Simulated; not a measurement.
The numbers below are computed, except where a source is named.
Species: neutral flerovium. Configuration: [Rn] 5f14 6d10 7s2 7p2 (a chosen configuration; the ground configuration is not known).

Code: a radial shooting solver on a logarithmic mesh with Libxc functionals. Model: Dirac Kohn-Sham, PBEsol, spin-unpolarised, spherical densities, point nucleus; open shells are shared between the two j in proportion to 2j + 1.

Energy parts (hartree):
part                        energy
total                  -49949.8233
kinetic                 75229.9486
electron-nucleus      -142088.4248
Hartree                 17630.9011
exchange-correlation     -722.2481

Orbitals (lengths in bohr, moments of r in powers of bohr; r(max) is where P^2 peaks; r(90%) holds 90 % of the orbital's charge):
orbital      occ.  eigenvalue (hartree)  r(90%)       <r>      <r^2>    r(max)  small-component weight
1s1/2           2             -7456.866  0.0180  0.009363  0.0001294  0.004912                2.20e-01
2s1/2           2             -1529.743  0.0626   0.03849   0.001836   0.03309                5.45e-02
2p1/2           2             -1481.185  0.0527   0.02983   0.001182   0.02136                5.46e-02
2p3/2           4             -1036.485  0.0713   0.04370   0.002336   0.03386                4.03e-02
3s1/2           2             -411.1801   0.153    0.1027    0.01226   0.09593                1.91e-02
3p1/2           2             -389.9986   0.146   0.09508    0.01074   0.08738                1.90e-02
3p3/2           4             -282.0220   0.180    0.1198    0.01676    0.1115                1.48e-02
3d3/2           4             -253.1385   0.159    0.1020    0.01223   0.08414                1.47e-02
3d5/2           6             -235.3034   0.167    0.1086    0.01373   0.08992                1.38e-02
4s1/2           2             -118.4880   0.317    0.2207    0.05525    0.2130                7.46e-03
4p1/2           2             -108.5740   0.315    0.2167    0.05377    0.2079                7.34e-03
4p3/2           4             -77.62406   0.377    0.2617    0.07788    0.2519                5.70e-03
4d3/2           4             -63.52481   0.373    0.2528    0.07365    0.2379                5.47e-03
4d5/2           6             -58.67868   0.389    0.2645    0.08037    0.2489                5.15e-03
4f5/2           6             -40.19569   0.370    0.2435    0.06837    0.2028                4.79e-03
4f7/2           8             -38.76153   0.378    0.2489    0.07130    0.2075                4.66e-03
5s1/2           2             -31.34182   0.613    0.4354     0.2124    0.4236                2.86e-03
5p1/2           2             -26.97679   0.628    0.4430     0.2209    0.4280                2.73e-03
5p3/2           4             -17.98989   0.751    0.5304     0.3159    0.5102                2.06e-03
5d3/2           4             -12.01941   0.804    0.5586     0.3535    0.5257                1.82e-03
5d5/2           6             -10.77720   0.840    0.5840     0.3861    0.5482                1.69e-03
5f5/2           6              -3.69640    1.00    0.6672     0.5159    0.5844                1.26e-03
5f7/2           8              -3.42582    1.02    0.6830     0.5408    0.5965                1.21e-03
6s1/2           2              -5.99028    1.24    0.8807     0.8639    0.8332                8.77e-04
6p1/2           2              -4.40447    1.33    0.9385     0.9849    0.8743                7.72e-04
6p3/2           4              -2.45173    1.66     1.167      1.526     1.067                5.09e-04
6d3/2           4              -0.71401    2.21     1.489      2.544     1.257                3.11e-04
6d5/2           6              -0.55544    2.40     1.604      2.966     1.334                2.68e-04
7s1/2           2              -0.57290    3.13     2.159      5.252     1.879                1.46e-04
7p1/2    0.666667              -0.24549    4.04     2.693      8.348     2.204                9.01e-05
7p3/2     1.33333              -0.09211    6.13     3.977      18.52     3.093                3.74e-05

The highest occupied level is 7p3/2 at -2.506 eV. Summed over all electrons, <r^2> = 94.37 bohr^2, which gives a Langevin (diamagnetic) susceptibility term of -74.7 x 10^-6 cm^3/mol. The density falls to 0.001 e/bohr^3 at r = 4.79 bohr.

The run behind this took 0.46 s on one thread (processor not recorded).
